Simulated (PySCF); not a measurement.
**A parent and its derivatives**

Theory: TDDFT B3LYP/def2-SVPD, vertical, gas phase, core orbitals frozen in the response in PySCF 2.14.0, density-fitted response routines. Geometries: PBE0-D3(BJ)/def2-SVP; one conformer of each isolated species. Triplets are in the Tamm–Dancoff approximation. 'Strongest' means the level of largest summed f among the lowest 10 singlets; it needn't be the same kind of state in each. Relativistic effects are left out although some hold elements past zinc.

Parent: `C[S][GeH3]`, with lowest singlet excitation energy 5.06 eV, mean static polarisability 68.5 au, lowest triplet energy 4.69 eV, oscillator strength of the strongest level 0.13, HOMO–LUMO gap 6.15 eV. Its spectrum: 5.06 eV (f 0.009); 5.67 eV (f 0.003); 5.79 eV (f 0.004); 6.59 eV (f 0.000); 6.72 eV (f 0.002).

Shifts from the parent:

```csv
change,SMILES,Δ S1 (eV),Δ α (au),Δ T1 (eV),Δ f (strongest),Δ gap (eV)
H on Ge replaced by COOCH3,CO[C](=O)[GeH2][S]C,-0.62,+30.6,-0.65,-0.06,-0.68
H on Ge replaced by NH2,C[S][GeH2][NH2],+0.31,+7.4,+0.34,-0.09,+0.26
H on Ge replaced by cPr,C[S][GeH2][CH]1CC1,+0.17,+31.7,+0.20,-0.01,+0.17
H on Ge replaced by Cl,C[S][GeH2][Cl],-0.11,+11.8,-0.11,-0.07,-0.16
```

(1) Predict the same shifts for this change: H on Ge replaced by PH2 (`C[S][GeH2][PH2]`).

Results:

(1) Δ lowest singlet excitation energy -0.05 eV, Δ mean static polarisability +29.1 au, Δ lowest triplet energy -0.02 eV, Δ oscillator strength of the strongest level +0.09, Δ HOMO–LUMO gap -0.11 eV. Spectrum: 5.01 eV (f 0.005); 5.31 eV (f 0.001); 5.57 eV (f 0.006); 5.91 eV (f 0.003); 6.10 eV (f 0.008). S1 falls most with H on Ge replaced by COOCH3 (-0.62 eV), and it rises most with H on Ge replaced by NH2 (+0.31 eV). S1 is simply the lowest singlet of each species and needn't be the same kind of state throughout. Over these 5 changes the shifts of S1 and of the HOMO–LUMO gap correlate with r = 1.00.

Lowest levels of each derivative:
- `CO[C](=O)[GeH2][S]C`: 4.44 eV (f 0.015); 5.26 eV (f 0.010); 5.47 eV (f 0.001)
- `C[S][GeH2][NH2]`: 5.37 eV (f 0.007); 5.66 eV (f 0.017); 5.96 eV (f 0.025)
- `C[S][GeH2][PH2]`: 5.01 eV (f 0.005); 5.31 eV (f 0.001); 5.57 eV (f 0.006)
- `C[S][GeH2][CH]1CC1`: 5.23 eV (f 0.009); 5.73 eV (f 0.010); 5.91 eV (f 0.006)
- `C[S][GeH2][Cl]`: 4.95 eV (f 0.012); 5.82 eV (f 0.014); 6.06 eV (f 0.002)

Time and hardware: 6 timed runs behind this (TDDFT B3LYP/def2-SVPD; inputs of 9 to 16 atoms) took 30 s to 3 min of wall time each (median 67 s), on one thread of Arm Neoverse N1 or Arm Neoverse V2. The hosts were shared, so the times are rough.
